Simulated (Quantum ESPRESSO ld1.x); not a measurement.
Excited configurations of neutral thorium: one electron is placed in a higher orbital outside [Rn] 6d1 7s2. The ground configuration is [Rn] 6d2 7s2. Method: scalar-relativistic Kohn-Sham, LDA (Slater exchange, Perdew-Zunger correlation), spin-polarised, spherical densities, point nucleus; open shells are filled with parallel spins first; computed with ld1.x of Quantum ESPRESSO 7.5. Excitation = E - E(ground); binding = E(ion) - E, where the ion is the core of charge +1; n* = 1/sqrt(2 binding) in atomic units, and the quantum defect is n - n*.

outer orbital	excitation (eV)	binding (eV)	n*	eigenvalue (eV)
5f	0.228	6.369	1.462	-1.634
6f	5.624	0.972	3.742	-0.445
7p	2.425	4.171	1.806	-2.294
7d	4.971	1.625	2.893	-0.792
7f	5.906	0.690	4.440	-0.387

The Delta-SCF ionisation energy is 6.596 eV (NIST Atomic Spectra Database: 6.307 eV, measured). Self-interaction in the functional shifts the binding energies and quantum defects, so they are the method's values and not measured ones. Open shells are spherical and high-spin; term and fine-structure splittings are not resolved. Spin-orbit splitting is averaged out at the scalar-relativistic level.

Beside tabulated values, note that scalar-relativistic runs lack spin-orbit coupling.

Run times: 7 timed runs behind this took 0.97 to 1.1 s of wall time each (median 1.1 s), on one thread (processor not recorded).
